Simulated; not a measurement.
The gradient vanishes at this geometry of C2H7FSi (point group C1).

```xyz
11

C     -1.3606     0.2441    -0.3262
C     -0.2604    -0.6256     0.2339
Si     1.4617     0.1377     0.1304
F     -1.3386     1.4945     0.2749
H     -1.2366     0.3981    -1.4029
H     -2.3519    -0.1821    -0.1442
H     -0.2462    -1.5688    -0.3238
H     -0.4759    -0.8817     1.2762
H      1.7142     0.6166    -1.2561
H      1.6245     1.2714     1.0735
H      2.4700    -0.9043     0.4641
```
Charge 0, spin multiplicity 1.

### Question
Is this stationary point a minimum or a saddle point for PBE0/def2-TZVP, restricted? Give the evidence from the Hessian.

### Answer
Minimum. Harmonic wavenumbers (cm⁻¹): 84, 145, 209, 423, 520, 609 (the lowest ones). Another start of this set ends 64.0 kcal/mol lower at this level (C[SiH](C)F; Cs).
